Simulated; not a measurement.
By single points with PBE-D3(BJ)/def2-SVP it is the lowest of the spin states computed. This state lies 0.93 eV below the relaxed state of multiplicity 3.

[3]rhombene `c1cc2cc3ccc4cc5cccc6cc7ccc8cc(c1)c2c1c3c4c(c56)c7c81` (charge 0, multiplicity 1)

These are PBE-D3(BJ)/def2-SVP run with values and carry that method's errors.

| Property | Result |
|---|---|
| HOMO | -4.45 eV |
| dipole moment | 0.00 D |
| LUMO | -3.15 eV |
| HOMO–LUMO gap | 1.30 eV |
| total energy | -1149.5935 Ha |

Bond lengths (Å): C1–C2 1.401, C1–C22 1.401, C1–H31 1.101, C2–C3 1.418, C2–H32 1.101, C3–C4 1.427, C3–C23 1.440, C4–C5 1.394, C4–H33 1.102, C5–C6 1.446, C5–C25 1.448, C6–C7 1.369, C6–H34 1.101, C7–C8 1.446, C7–H35 1.101, C8–C9 1.394, C8–C26 1.448, C9–C10 1.427, C9–H36 1.102, C10–C11 1.418, C10–C28 1.440, C11–C12 1.401, C11–H37 1.101, C12–C13 1.401, C12–H38 1.101, C13–C14 1.418, C13–H39 1.101, C14–C15 1.427, C14–C28 1.440, C15–C16 1.394, C15–H40 1.102, C16–C17 1.446, C16–C29 1.448, C17–C18 1.369, C17–H41 1.101, C18–C19 1.446, C18–H42 1.101, C19–C20 1.394, C19–C30 1.448, C20–C21 1.427, C20–H43 1.102, C21–C22 1.418, C21–C23 1.440, C22–H44 1.101, C23–C24 1.426, C24–C25 1.433, C24–C30 1.433, C25–C26 1.418, C26–C27 1.433, C27–C28 1.426, C27–C29 1.433, C29–C30 1.418. Bond angles (°): C2–C1–C22 120.8, C2–C1–H31 119.6, C22–C1–H31 119.6, C1–C2–C3 120.8, C1–C2–H32 120.3, C3–C2–H32 118.9, C2–C3–C4 122.3, C2–C3–C23 118.8, C4–C3–C23 118.9, C3–C4–C5 122.0, C3–C4–H33 118.7, C5–C4–H33 119.3, C4–C5–C6 122.4, C4–C5–C25 119.5, C6–C5–C25 118.1, C5–C6–C7 121.5, C5–C6–H34 118.1, C7–C6–H34 120.4, C6–C7–C8 121.5, C6–C7–H35 120.4, C8–C7–H35 118.1, C7–C8–C9 122.4, C7–C8–C26 118.1, C9–C8–C26 119.5, C8–C9–C10 122.0, C8–C9–H36 119.3, C10–C9–H36 118.7, C9–C10–C11 122.3, C9–C10–C28 118.9, C11–C10–C28 118.8, C10–C11–C12 120.8, C10–C11–H37 118.9, C12–C11–H37 120.3, C11–C12–C13 120.8, C11–C12–H38 119.6, C13–C12–H38 119.6, C12–C13–C14 120.8, C12–C13–H39 120.3, C14–C13–H39 118.9, C13–C14–C15 122.3, C13–C14–C28 118.8, C15–C14–C28 118.9, C14–C15–C16 122.0, C14–C15–H40 118.7, C16–C15–H40 119.3, C15–C16–C17 122.4, C15–C16–C29 119.5, C17–C16–C29 118.1, C16–C17–C18 121.5, C16–C17–H41 118.1, C18–C17–H41 120.4, C17–C18–C19 121.5, C17–C18–H42 120.4, C19–C18–H42 118.1, C18–C19–C20 122.4, C18–C19–C30 118.1, C20–C19–C30 119.5, C19–C20–C21 122.0, C19–C20–H43 119.3, C21–C20–H43 118.7, C20–C21–C22 122.3, C20–C21–C23 118.9, C22–C21–C23 118.8, C1–C22–C21 120.8, C1–C22–H44 120.3, C21–C22–H44 118.9, C3–C23–C21 120.0, C3–C23–C24 120.0, C21–C23–C24 120.0, C23–C24–C25 120.1, C23–C24–C30 120.1, C25–C24–C30 119.9, C5–C25–C24 119.6, C5–C25–C26 120.3, C24–C25–C26 120.1, C8–C26–C25 120.3, C8–C26–C27 119.6, C25–C26–C27 120.1, C26–C27–C28 120.1, C26–C27–C29 119.9, C28–C27–C29 120.1, C10–C28–C14 120.0, C10–C28–C27 120.0, C14–C28–C27 120.0, C16–C29–C27 119.6, C16–C29–C30 120.3, C27–C29–C30 120.1, C19–C30–C24 119.6, C19–C30–C29 120.3, C24–C30–C29 120.1.
Charge 0, spin multiplicity 1.
